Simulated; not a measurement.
Frontier orbitals of CH6OSeSi, SMILES `C[SiH](O)[SeH]`.

```xyz
10

C     0.065   -1.253    0.602
Si    0.446    0.304   -0.326
O     0.594    1.486    0.809
Se   -1.134    0.826   -1.892
H    -0.001   -2.102   -0.082
H     0.850   -1.453    1.336
H    -0.885   -1.161    1.134
H     1.673    0.179   -1.156
H     0.623    2.389    0.488
H    -2.231    0.784   -0.914
```

The species carries charge 0 and has multiplicity 1. Correlated methods include outer-core shells of Se, which these sets cover unevenly. Scalar relativity is left out up to krypton. All single points use the PBE0-D4/def2-TZVP geometry. It is one conformer, not always the lowest. Basis def2-TZVPP.

Orbital energies of one run (eV). Highest occupied ones, from the top: -6.67, -7.97, -8.54, -9.96, -10.22, -10.37, -11.04, -11.36, -12.73, -15.07, -18.92, -19.63, -27.85, -57.51. Empty: -0.14, 0.27, 0.63, 0.84, 1.81, 2.08.

Task: Which functional gave them?
A. HSE06 (plane-wave form)
B. ωB97M-V
C. r2SCAN0
D. B97M-V

Result: A. HOMO energies: HSE06 -6.67, B97M-V -6.26, r2SCAN0 -7.25, ωB97M-V -9.24 eV.

Wall times of runs on this molecule (10 atoms): PBE0-D4/def2-TZVPP single point, 1.6 s; B97M-V/def2-TZVPP single point, 3.8 s; PBE0-D4/def2-TZVP relaxation, 14 s; PBE0-D4/def2-TZVP vibrational analysis, 77 s. They ran on 4 threads of Intel Xeon 6975P-C. The hosts were shared with other jobs. The program was a development build.
